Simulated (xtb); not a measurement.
Molecule: GaI2, charge 0, multiplicity 2. It need not be the lowest isomer of its formula. SMILES: [I][Ga][I]

Atoms: Ga1, I2, I3. Bonds: Ga1-I2, Ga1-I3.

Optimised bond lengths (Å) and angles (degrees) at several levels: GFN-FF with xtb; GFN1-xTB with xtb; GFN2-xTB with xtb.

```csv
coordinate,GFN-FF,GFN1-xTB,GFN2-xTB
Ga1-I2,2.486,2.617,[?]
I2-Ga1-I3,177.5,117.1,[?]
```

**Question.** What belongs in the gaps?

**Answer.** 
- Ga1-I2, GFN2-xTB: 2.621
- I2-Ga1-I3, GFN2-xTB: 118.9
